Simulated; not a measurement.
AlCl4, charge -1, singlet, geometry from GFN2-xTB (such geometries of metal compounds can be far from the true shape) (a gas-phase anion, which may not be bound at this level), with bond 4-2 at 1.8 times its length.

The input:
Input:
```yaml
crystal:
  periodic: [false, false, false]
  atoms:
    - {symbol: Cl, position_ang: [-1.65839443, -0.37089430, -1.25730454]}
    - {symbol: Al, position_ang: [0.00000000, 0.00000000, 0.00000000]}
    - {symbol: Cl, position_ang: [0.00812152, 2.03452580, 0.57383638]}
    - {symbol: Cl, position_ang: [3.21463294, -0.80303459, -1.87074704]}
    - {symbol: Cl, position_ang: [-0.13563427, -1.21750117, 1.72277208]}
basis:
  gaussian:
    orbitals: 6-31G
hamiltonian:
  xc: b3lyp
total_charge: -1
```

Question: Give the number of basis functions at the level B3LYP/6-31G.

Answer: 65

Question: What is the computed total energy (B3LYP/6-31G)?

Answer: -2083.4305 Eh

A gas-phase anion may not be bound at this level; its values then depend on the basis.
